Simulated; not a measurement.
Kinetic energies: the exact non-interacting value of the Kohn-Sham orbitals and orbital-free approximations, as 100 (|E| - |E exact|)/|E exact|, negative where the magnitude is too small. Species: Ce4+ [Xe]; Hs2+ [Rn] 5f14 6d5 7s1. Method: non-relativistic Kohn-Sham, PBE, spin-polarised, spherical densities, point nucleus; computed with a radial shooting solver on a logarithmic mesh with Libxc functionals. Every spin shell is full or empty, so the densities are truly spherical. Functionals are evaluated on that one density, not self-consistently.

functional          Ce4+     Hs2+
exact (hartree)  8563.65  37552.0
Thomas-Fermi       -5.12    -4.18
TF + vW           +34.50   +27.81
TF + vW/9          -0.72    -0.62
APBEK              +0.06    +0.06
revAPBEK           +0.22    +0.17
Perdew 92          -0.71    -0.62
Thakkar            -0.67    -0.85
Pearson            -0.93    -0.74
Ernzerhof          -0.47    -0.44

Time and hardware: of two timed runs behind this, the shorter took 0.24 s of wall time and the longer 0.4 s, on one thread (processor not recorded).
